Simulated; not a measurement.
The gradient vanishes at this geometry of H6Mo, reached from a start meant as MoH6.

```xyz
7

Mo     0.1559     0.0000    -0.1559
H      0.3162     0.7845     1.3802
H     -0.3783     1.5860    -1.0790
H      1.0790    -1.5859     0.3783
H     -0.3519     1.7990    -0.3144
H     -1.3802    -0.7847    -0.3162
H      0.3144    -1.7990     0.3519
```
Charge 0, spin multiplicity 1.

**Question.** Is this stationary point a minimum or a saddle point for Hartree-Fock/def2-TZVP with def2 ECPs, restricted as run? Give the evidence from the Hessian.

**Answer.** First-order saddle, 323i cm⁻¹. Modes (cm⁻¹): 323i, 421, 507, 509, 641, 682, 756, 768, 953, 1619, 1619, 1797, 1840, 3580, 3586. The lowest imaginary mode moves mainly H2, H6, H4, H3. Stepping along it and relaxing lowers the energy by 0.90 kcal/mol: the bonds are kept, with six H atoms on Mo and largest H–Mo–H angles of 166° and 163°. Both points are MoH₂(H₂)₂ rather than a hexahydride, with two H₂ units (H3–H5 and H4–H7) side-on at Mo1. The lower point is another conformation (H3–H5 0.78 Å), and the point group is then C1 (minimum).
